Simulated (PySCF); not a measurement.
Computed shifts of a molecule C₃H₆N₂Si, KT2/pcSseg-1 in PySCF, GIAO, gas phase, atoms alike by connectivity averaged where their shifts nearly agree, in ppm (number of nuclei): ¹⁵N: 363.1 (1), 292.2 (1). ¹³C: 166.7 (1), 108.8 (1), 35.0 (1). ²⁹Si: -39.9 (1). ¹H: 8.59 (1), 5.14 (3), 3.48 (1), 3.31 (1). References: ¹⁵N against NH3 (σ = 266.2 ppm); ¹³C against TMS (σ = 185.1 ppm); ²⁹Si against TMS (σ = 361.9 ppm); ¹H against TMS (σ = 31.47 ppm), references at their B3LYP-D3(BJ)/def2-TZVP geometries, non-relativistic. The structure is a stationary point at ωB97X-D3(BJ)/def2-SVP. Other conformers were not sampled.

### Question
Identify the compound among the candidates.
A) C[Si@@H]1C=NC=N1
B) C[SiH2]/N=C/C#N
C) N#CC/C=N/[SiH3]
D) C1=NC[SiH2]N=C1

### Answer
C, N#CC/C=N/[SiH3]
